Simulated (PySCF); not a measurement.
Al(NCMe)F3, C₂H₃AlF₃N.
Structure used (PBE0-D3(BJ)/def2-SVP), in Å, numbered top down from 1:
```
atom  x, y, z in Å
Al1    0.0259   -0.0056   -2.3658
N2     0.0336   -0.0028   -0.3732
C3     0.0174   -0.0072    0.7761
C4    -0.0023   -0.0102    2.2195
H5    -1.0421   -0.0644    2.5729
H6     0.4641    0.9114    2.5961
H7     0.5571   -0.8791    2.5946
F8     1.6593   -0.0075   -2.6851
F9    -0.7935    1.4120   -2.6684
F10   -0.7948   -1.4234   -2.6622
```

Computed at PBE0/pcSseg-1 (pcSseg-2 on Al) (PySCF, non-relativistic), with Q(27Al) = 0.1466 b, Q(14N) = 0.02044 b: Al1, 27Al (I = 5/2): χzz = 21.68 MHz, η = 0.000; N2, 14N (I = 1): χzz = -2.647 MHz, η = 0.001.

Q: Find the zero-field quadrupole resonance frequencies of 27Al at Al1.

A: From the eigenvalues of H = χ/[4I(2I − 1)] × [3Iz² − I(I + 1) + η(Ix² − Iy²)], steps between neighbouring levels, labelled as for η = 0: ±1/2↔±3/2 3.252 MHz, ±3/2↔±5/2 6.504 MHz (aluminium bonded to 3 F and N).

Q: Where would the pure quadrupole (NQR) lines of 14N at N2 fall for the rigid, isolated species?

A: From ν± = (3/4)|χ|(1 ± η/3) and ν0 = |χ|η/2: ν+ 1.985 MHz, ν− 1.985 MHz, ν0 0.001 MHz (nitrogen bonded to Al and C).

In a crystal, neighbours and librations shift these lines. These gradients aren't converged with respect to the basis.

The PBE0/pcSseg-1 Al:pcSseg-2 NMR shielding run behind this (10 atoms in its input) needed 37 s of wall time on one thread of Intel Xeon at 2.7 GHz, with a peak memory of 0.9 GiB. The host was shared with other jobs.
